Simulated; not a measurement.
Reaction (redistribution): `CO[Si](C)(O)Cl` + `[OH][Mg][Br]` → `CO[Si](O)(Cl)Br` + `[CH3][Mg][OH]`

Calculated with an electronic-structure code (gas phase, PBE0-D4/def2-TZVP geometries, no zero-point term in ΔE). CCSD(T)/CBS is the MP2 limit (def2-TZVPP, def2-QZVPP) plus CCSD(T) − MP2 in def2-TZVPP, frozen cores. Functionals use def2-TZVPP. B3LYP here is the variant with VWN-RPA as its local correlation; programs differ in this. For Br, Mg outer-core shells are correlated without core-valence functions, which leaves a few kJ/mol of doubt a bond. Scalar relativity is left out up to krypton. Each species was taken in one conformer, which may not be the lowest.

`CO[Si](C)(O)Cl`:

Cartesian coordinates in Å:
```
C -1.934 0.632 0.192
O -1.098 -0.428 -0.211
Si 0.496 -0.337 -0.532
C 1.553 -0.056 0.950
O 0.950 -1.735 -1.227
Cl 0.759 1.236 -1.851
H -1.879 1.470 -0.510
H -1.667 0.992 1.192
H -2.960 0.262 0.221
H 2.605 0.007 0.663
H 1.281 0.875 1.451
H 1.435 -0.881 1.656
H 0.458 -2.036 -1.992
```

`[OH][Mg][Br]`:

```xyz
4

O    -0.231    1.047   -0.594
Mg    0.095   -0.423    0.298
Br    0.524   -2.345    1.537
H    -0.388    1.720   -1.241
```

`CO[Si](O)(Cl)Br`:

Z-matrix (Å, degrees):
```
C
O 1 1.415
H 1 1.093 2 110.8
H 1 1.090 2 107.7 3 119.2
H 1 1.094 2 110.9 3 -121.5
Si 2 1.613 1 126.5 3 61.8
Cl 6 2.029 2 111.2 1 -62.3
O 6 1.616 2 110.0 1 179.4
Br 6 2.214 2 108.8 1 57.4
H 8 0.959 6 117.8 2 -64.9
```

`[CH3][Mg][OH]`:

Cartesian coordinates in Å:
```
C 0.974 0.329 0.883
Mg -0.517 -0.175 -0.467
O -1.786 -0.605 -1.614
H 1.739 -0.451 0.948
H 0.572 0.475 1.890
H 1.480 1.256 0.597
H -2.462 -0.829 -2.237
```

```csv
level,ΔE (kJ/mol)
B3LYP-D4,135.5
HF/def2-QZVPP,167.7
```

Task: What does CCSD(T)/CBS give? (Best estimate.)

Result: Computed: +132.6 kJ/mol. The listed levels differ from it by 2.9, 35.1 kJ/mol.

Largest T1 diagnostic among the species: 0.010.

In def2-TZVPP, CCSD(T) changes the Hartree–Fock value by −30.5 kJ/mol (the triples alone add −4.5 kJ/mol) and MP2 changes it by −33.1 kJ/mol. From PBE to PBE0 (25 % exact exchange), in def2-TZVPP and without D4, ΔE moves by +10.9 kJ/mol.

CCSD(T)/CBS has its own doubt, a few kJ/mol and more with outer-core shells, so smaller differences from it don't rank the levels.

Wall-clock times of runs on species here (4 to 13 atoms): PBE0-D4/def2-TZVPP single point (4 runs), 0.7 to 9 s each on 2 to 4 threads, plus one NVIDIA H100 GPU for 2 of the runs; MP2/def2-QZVPP single point (4 runs), 3.4 to 10 s each on 2 to 4 threads, plus one NVIDIA H100 GPU for 2 of the runs; CCSD(T)/def2-TZVPP single point (4 runs), 8.5 to 13 s each on 2 to 4 threads, plus one NVIDIA H100 GPU for 2 of the runs; PBE0-D4/def2-TZVP relaxation (4 runs), 9.5 to 78 s each on 2 to 4 threads, plus one NVIDIA H100 GPU for 2 of the runs. They ran on AMD EPYC 7R13 or Arm Neoverse V2 (where recorded). Some hosts and some GPUs were shared, so the times are rough. The program was a development build.
